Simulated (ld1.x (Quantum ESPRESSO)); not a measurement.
# Configuration tests for At (Z = 85) (TM)

At (Z = 85), norm-conserving Troullier–Martins (Kleinman–Bylander form), made with ld1.x (Quantum ESPRESSO) 7.5 (PBEsol, scalar-relativistic). Core [Xe] 4f14 5d10, reference 6s1 6p6. Waves: 6p (bound): rc 2.35 bohr; 6d channel at 0.05 Ry: rc 2.10 bohr; 6s (bound): rc 1.60 bohr. Local part: the s channel. Core correction: none.

Energies are relative to the spin-unpolarised reference configuration 6s1 6p6; without spin polarisation the order of configurations can differ from experiment.

(1) Give the all-electron excitation energy and the error of the potential for: 6s2 6p5; 6s2 6p4; 6s2 6p3; 6s2 6p1; 6s2 6p4.5; 6s2 6p2; 6s2 6p5.3.

Levels in the configuration 6s2 6p2:

```tsv
level	all-electron (eV)	pseudo (eV)
6s	-47.403	-47.434
6p	-32.376	-32.414
```

Note: ghost state, extra bound levels that the all-electron valence spectrum of the same l lacks: d at -135.0 eV. A true bound ghost makes a file unfit for plane-wave use.

## Answers

(1)

```
valence configuration  charge  ΔE all-electron (eV)  error AE − PS (meV)
              6s2 6p5       0               -12.905                 +6.3
              6s2 6p4      +1                -2.385                 -5.1
              6s2 6p3      +2                16.371                  -31
              6s2 6p1      +4                81.251                 -136
            6s2 6p4.5    +0.5                -8.623                 +1.9
              6s2 6p2      +3                44.067                  -76
            6s2 6p5.3    -0.3               -14.587                 +7.9
```

ld1.x printed “convergence not achieved” for 7 of the counted tests; their residual had stalled under 1e-8, short of the target of 1e-14.

Cost: the calculation behind this took 4.1 s of wall time on one thread (processor not recorded).
